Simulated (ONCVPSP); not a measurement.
## Pseudopotential generation for thorium: ONCV, PBE, scalar-relativistic.

| Item | Value |
| --- | --- |
| Element | thorium (Th) |
| Generator | ONCVPSP 4.0.1 |
| Type | optimised norm-conserving Vanderbilt (ONCV) |
| Functional | PBE |
| Relativity | scalar-relativistic |
| Frozen core | [Xe] 4f14 5d10 |
| Valence charge | 12 |
| Reference configuration | 6s2 6p6 6d3 7s1 |
| Partial waves | 6s+7s: rc 2.25 bohr, ncon 4, nbas 9, qcut 5.5 1/bohr, 2 projectors; 6p: rc 3.20 bohr, ncon 3, nbas 6, qcut 4.7 1/bohr, 2 projectors, debl 3.2 Ha; 6d: rc 4.00 bohr, ncon 3, nbas 7, qcut 4.8 1/bohr, 2 projectors, debl 2.5 Ha; f scattering state at 0.04 Ha: rc 4.35 bohr, ncon 4, nbas 8, qcut 2.5 1/bohr, 2 projectors, debl 3.9 Ha |
| Local potential | polynomial inside 1.60 bohr (lpopt 5, dvloc0 2 Ha) |
| Core correction | Teter function, fcfact 2, rcfact 1.6 |

In the f channel the program set the typed energies aside and used -0.104, 3.796 Ha.

All-electron outer shells of the reference configuration (PBE, scalar-relativistic, ld1.x):

```
shell  level (eV)  outermost node (bohr)  outermost maximum (bohr)
   6s      -44.85                   0.81                      1.42
   6p      -22.40                   0.93                      1.69
   7s       -4.03                   1.82                      3.58
   6d       -2.52                   1.13                      2.46
```

**Question.** Does the generator finish with these settings?

**Answer.** Yes, a potential is produced and its reference levels are reproduced.

**Question.** Estimate the cutoffs (Ha) at which the residual kinetic energy of the hardest occupied pseudo-wave falls to 1 and 0.1 mHa per electron.

**Answer.** 11 Ha and 13 Ha.

**Question.** Does the potential have ghost states?

**Answer.** No bound ghost flagged; GHOST(+) flagged for s at 38.5 eV, p at 106.3 eV.

**Question.** Tests: 6s2 6p6 6d2 7s2; 6s2 6p6 6d2 7s1; 6s2 6p6 6d2 7s0; 6s2 6p6 6d2.5 7s1.5. Which has the largest error in its energy relative to the reference configuration, and how large is it?

**Answer.** 6s2 6p6 6d2 7s0, with -4.8 meV (all-electron minus pseudo) on +17.65 eV.

Cost: the ONCVPSP run behind this took 8.1 s of wall time on one thread (processor not recorded).
